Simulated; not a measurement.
Saddle point of CH7FN2Si, closed shell (CH₆N₂Si ([NH][C]([NH2])[SiH3]) + HF → CH₆N₂Si ([NH][C]([NH2])[SiH3]) + HF; bonds formed: H1–F7, N5–H6; bonds broken: H1–N2, H6–F7), PBE0-D4/def2-TZVP structure:

```
atom    x (Å)    y (Å)    z (Å)
  H1   0.9761  -1.3878  -1.1708
  N2   0.5309  -1.2285  -0.1684
  C3   0.0427  -0.0132  -0.0518
 Si4  -0.8253   0.5542   1.5395
  N5   0.1519   0.7744  -1.0995
  H6   0.6622   0.2620  -1.9360
  F7   1.2795  -0.8895  -2.4304
  H8   0.4925  -1.8666   0.6054
  H9  -2.2897   0.5041   1.3146
 H10  -0.4028   1.9442   1.8357
 H11  -0.4335  -0.3725   2.6285
 H12  -0.1847   1.7194  -1.0669
```

Energies are electronic, without zero-point energy. Barriers and step energies count from the start structure reached by relaxing down the imaginary mode; all methods use the PBE0-D4 structures, on which another method's saddle can fall below an end. Program: an electronic-structure code. Basis: def2-TZVPP, with def2-QZVPP for the basis limit. Cores are frozen in the correlated methods. B3LYP uses VWN-RPA correlation. Extrapolation: Hartree–Fock as exp(−7.88 √X), correlation as X^−2.97.

```json
{"method": "SPW92", "barrier (kcal/mol)": "-0.11", "step energy (kcal/mol)": "0.01"}
{"method": "PBE-D4", "barrier (kcal/mol)": "4.32", "step energy (kcal/mol)": "0.00"}
{"method": "BLYP-D4", "barrier (kcal/mol)": "?", "step energy (kcal/mol)": "0.00"}
{"method": "r2SCAN-D4", "barrier (kcal/mol)": "?", "step energy (kcal/mol)": "0.00"}
{"method": "B97M-V", "barrier (kcal/mol)": "8.13", "step energy (kcal/mol)": "0.00"}
{"method": "PBE0-D4", "barrier (kcal/mol)": "6.27", "step energy (kcal/mol)": "0.00"}
{"method": "B3LYP-D4", "barrier (kcal/mol)": "6.65", "step energy (kcal/mol)": "0.00"}
{"method": "r2SCAN0-D4", "barrier (kcal/mol)": "6.84", "step energy (kcal/mol)": "0.00"}
{"method": "BHLYP-D4", "barrier (kcal/mol)": "8.61", "step energy (kcal/mol)": "0.00"}
{"method": "CAM-B3LYP-D4", "barrier (kcal/mol)": "6.16", "step energy (kcal/mol)": "0.00"}
{"method": "wB97X-V", "barrier (kcal/mol)": "7.21", "step energy (kcal/mol)": "0.00"}
{"method": "wB97M-V", "barrier (kcal/mol)": "?", "step energy (kcal/mol)": "0.00"}
{"method": "B2PLYP", "barrier (kcal/mol)": "7.33", "step energy (kcal/mol)": "0.00"}
{"method": "PBE-QIDH", "barrier (kcal/mol)": "7.58", "step energy (kcal/mol)": "0.00"}
{"method": "RPA on PBE", "barrier (kcal/mol)": "8.76", "step energy (kcal/mol)": "0.00"}
{"method": "HF", "barrier (kcal/mol)": "13.75", "step energy (kcal/mol)": "-0.02"}
{"method": "MP2", "barrier (kcal/mol)": "8.36", "step energy (kcal/mol)": "0.00"}
{"method": "CCSD", "barrier (kcal/mol)": "9.81", "step energy (kcal/mol)": "-0.01"}
{"method": "CCSD(T)", "barrier (kcal/mol)": "8.81", "step energy (kcal/mol)": "0.00"}
```

(1) Fill in the withheld barriers. (To be estimated.)

T1 diagnostic: at most 0.016.

Answers

(1) The calculation gives: r2SCAN-D4 5.24; BLYP-D4 5.40; wB97M-V 7.60 kcal/mol. Each is the energy of the saddle less that of the start structure, by the same method.

For comparison, the barrier by CCSD(T) at an estimated basis limit (MP2 extrapolated from triple and quadruple zeta, plus CCSD(T) − MP2 in triple zeta) is 7.69 kcal/mol.

Labels in which every atom is bracketed show which atoms are joined, not bond orders.

For scale, one of the runs: CCSD(T)/def2-TZVPP, 264 basis functions, launched by `dft run in.yaml --threads 8 --pin off --events-out ev --progress --plain --max-ram 19148MiB`. Time: 24 s of wall clock on 8 CPU threads of an Intel Xeon 6975P-C; the host was shared. Peak host memory: 7.3 GiB.
